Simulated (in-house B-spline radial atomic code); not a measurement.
Inner levels of hassium as electrons are removed. A shift is the extra binding of the orbital against the neutral atom ([Rn] 5f14 6d6 7s2). The density at the nucleus is averaged over the nuclear charge. Computed with a radial B-spline atomic code at the basis-set limit: Dirac-Hartree-Fock, average of the configuration, finite nuclei.

For ions that NIST doesn't list, the configuration is carried over from the isoelectronic series.

| ion | configuration | shift of 3s1/2 (eV) | shift of 4f5/2 (eV) | shift of 3d3/2 (eV) | radius of 3s1/2 (bohr) | radius of 4f5/2 (bohr) | radius of 3d3/2 (bohr) | Σ<r²> (bohr²) | change of density at nucleus (bohr⁻³) |
| --- | --- | --- | --- | --- | --- | --- | --- | --- | --- |
| Hs29+ | [Xe] 4f14 5d10 5f1 | 809.02 | 787.47 | 808.55 | 0.11378 | 0.26216 | 0.10954 | 9.6306 | -11058.2 |
| Hs30+ | [Xe] 4f14 5d10 | 855.02 | 831.07 | 854.41 | 0.11377 | 0.26184 | 0.10953 | 9.1081 | -10276.7 |
| Hs31+ | [Xe] 4f14 5d9 | 904.54 | 877.6 | 903.97 | 0.11376 | 0.26146 | 0.10952 | 8.6582 | -9004.6 |
| Hs32+ | [Xe] 4f14 5d8 | 954.73 | 924.7 | 954.21 | 0.11375 | 0.26108 | 0.10951 | 8.2194 | -7697.4 |
| Hs33+ | [Xe] 4f14 5d7 | ? | ? | ? | ? | ? | ? | ? | ? |
| Hs34+ | [Xe] 4f14 5d6 | 1057.14 | 1020.54 | 1056.72 | 0.11373 | 0.26027 | 0.10947 | 7.3735 | -4977.6 |
| Hs35+ | [Xe] 4f14 5d5 | 1109.35 | 1069.28 | 1108.98 | 0.11371 | 0.25985 | 0.10945 | 6.9656 | -3565.3 |
| Hs36+ | [Xe] 4f14 5d4 | 1162.21 | 1118.56 | 1161.91 | 0.1137 | 0.25943 | 0.10943 | 6.5673 | -2117.9 |
| Hs37+ | [Xe] 4f14 5d3 | 1215.74 | 1168.39 | 1215.5 | 0.11369 | 0.25899 | 0.10941 | 6.1781 | -635.6 |
| Hs38+ | [Xe] 4f14 5d2 | ? | ? | ? | ? | ? | ? | ? | ? |
| Hs39+ | [Xe] 4f14 5d1 | 1324.76 | 1269.63 | 1324.67 | 0.11366 | 0.2581 | 0.10937 | 5.4263 | 2433.8 |
| Hs40+ | [Xe] 4f14 | 1380.25 | 1321.05 | 1380.24 | 0.11364 | 0.25764 | 0.10935 | 5.063 | 4020.7 |
| Hs41+ | [Kr] 4d10 4f14 5s2 5p5 | 1439.2 | 1375.85 | 1439.46 | 0.11363 | 0.25711 | 0.10932 | 4.7512 | 3554.5 |
| Hs42+ | [Kr] 4d10 4f14 5s2 5p4 | ? | ? | ? | ? | ? | ? | ? | ? |
| Hs43+ | [Kr] 4d10 4f14 5s2 5p3 | 1558.76 | 1486.8 | 1559.59 | 0.1136 | 0.25603 | 0.10927 | 4.1442 | 2552.4 |
| Hs44+ | [Kr] 4d10 4f14 5s2 5p2 | 1619.37 | 1542.95 | 1620.49 | 0.11358 | 0.25549 | 0.10924 | 3.8489 | 2014.8 |
| Hs45+ | [Kr] 4d10 4f14 5s2 5p1 | 1680.52 | 1599.54 | 1681.95 | 0.11357 | 0.25494 | 0.10921 | 3.5587 | 1452.2 |
| Hs46+ | [Kr] 4d10 4f14 5s2 | 1742.23 | 1656.58 | 1743.96 | 0.11355 | 0.25439 | 0.10918 | 3.2737 | 864.1 |

**Question.** Fill in the row of Hs33+.

**Answer.** shift of 3s1/2 (eV): 1005.6; shift of 4f5/2 (eV): 972.35; shift of 3d3/2 (eV): 1005.13; radius of 3s1/2 (bohr): 0.11374; radius of 4f5/2 (bohr): 0.26068; radius of 3d3/2 (bohr): 0.10949; Σ<r²> (bohr²): 7.7913; change of density at nucleus (bohr⁻³): -6355.3.

**Question.** Fill in the row of Hs38+.

**Answer.** shift of 3s1/2 (eV): 1269.92; shift of 4f5/2 (eV): 1218.74; shift of 3d3/2 (eV): 1269.75; radius of 3s1/2 (bohr): 0.11367; radius of 4f5/2 (bohr): 0.25855; radius of 3d3/2 (bohr): 0.10939; Σ<r²> (bohr²): 5.7979; change of density at nucleus (bohr⁻³): 881.7.

**Question.** Fill in the row of Hs42+.

**Answer.** shift of 3s1/2 (eV): 1498.7; shift of 4f5/2 (eV): 1431.1; shift of 3d3/2 (eV): 1499.24; radius of 3s1/2 (bohr): 0.11361; radius of 4f5/2 (bohr): 0.25657; radius of 3d3/2 (bohr): 0.10929; Σ<r²> (bohr²): 4.4449; change of density at nucleus (bohr⁻³): 3065.3.

Cost: 19 timed runs behind this took 0.77 to 2 s of wall time each (median 1.1 s), on one thread (processor not recorded).
